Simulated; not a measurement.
`C[O][Y]([NH2])[Cl]` + NH₃ → `[NH2][Y]([NH2])[Cl]` + CH₃OH  (ligand exchange at a Y–O bond)

Gas-phase electronic energies from the program, PBE0-D4/def2-TZVP geometries. CCSD(T)/CBS adds triple-zeta CCSD(T) − MP2 to the extrapolated MP2 energy (def2 sets, frozen cores). This one scheme is used for every species. Functionals use def2-TZVPP. def2 core potentials past Kr. For Y outer-core shells are correlated without core-valence functions, which leaves a few kJ/mol of doubt a bond. One conformer a species, not always the lowest.

`C[O][Y]([NH2])[Cl]`:

Cartesian coordinates in Å:
```
C 1.289 0.100 -1.831
O 0.406 -0.155 -0.790
Y -0.905 -0.663 0.634
N -0.995 0.703 2.264
Cl -2.366 -2.690 0.638
H 2.297 0.305 -1.450
H 0.969 0.973 -2.412
H 1.356 -0.753 -2.517
H -0.460 1.555 2.382
H -1.590 0.624 3.081
```

NH₃:

Z-matrix (Å, degrees):
```
N
H 1 1.013
H 1 1.013 2 107.1
H 1 1.013 2 107.1 3 -114.5
```

`[NH2][Y]([NH2])[Cl]`:

Z-matrix (Å, degrees):
```
Y
N 1 2.128
Cl 1 2.493 2 122.1
N 1 2.128 2 115.9 3 -179.8
H 1 2.855 2 16.5 3 0.1
H 1 2.852 2 16.5 3 -179.9
H 1 2.855 2 132.3 3 -179.8
H 1 2.853 2 99.3 3 -179.8
```

CH₃OH:

```xyz
6

C     0.094   -0.317   -0.132
O    -0.461    0.978   -0.140
H    -0.047   -0.732   -1.130
H    -0.404   -0.981    0.586
H     1.169   -0.310    0.085
H    -0.350    1.362    0.732
```

```json
{"species": "`C[O][Y]([NH2])[Cl]`", "revPBE-D4 energy (Eh)": "-669.79586"}
{"species": "NH₃", "revPBE-D4 energy (Eh)": "-56.56949"}
{"species": "`[NH2][Y]([NH2])[Cl]`", "revPBE-D4 energy (Eh)": "-610.59171"}
{"species": "CH₃OH", "revPBE-D4 energy (Eh)": "-115.74268"}
```

**Question.** Work out ΔE.

**Answer.** ΔE = (-610.59171) + (-115.74268) − (-669.79586) − (-56.56949) = 0.03096 Eh = +81.3 kJ/mol. CCSD(T)/CBS gives +84.7 kJ/mol.

Largest T1 diagnostic among the species: 0.013.

Leaving LDA and LC-ωPBE aside and taking each functional with its dispersion term where it has one, the values, not all of them listed here, spread over 6.4 kJ/mol, from revPBE-D4 to CAM-B3LYP-D4. At CCSD(T), def2-SVP lies +13.9 kJ/mol from the extrapolated value and def2-TZVPP +0.1 kJ/mol.

Wall times of runs on species here (4 to 10 atoms): revPBE-D4/def2-TZVPP single point (4 runs), 0.56 to 15 s each; PBE-D4/def2-TZVPP single point (4 runs), 1.1 to 19 s each; LC-wPBE/def2-TZVPP single point (3 runs), 0.75 to 16 s each; CCSD(T)/def2-SVP single point (4 runs), 0.51 to 39 s each; PBE0-D4/def2-TZVP relaxation (4 runs), 2.4 s to 6.6 min each; CCSD(T)/def2-TZVPP single point (4 runs), 1.6 s to 7.8 min each. They ran on 2 to 4 threads of AMD EPYC 7R13 or Arm Neoverse V1 (where recorded). Some hosts were shared, so the times are rough. The program was a development build.
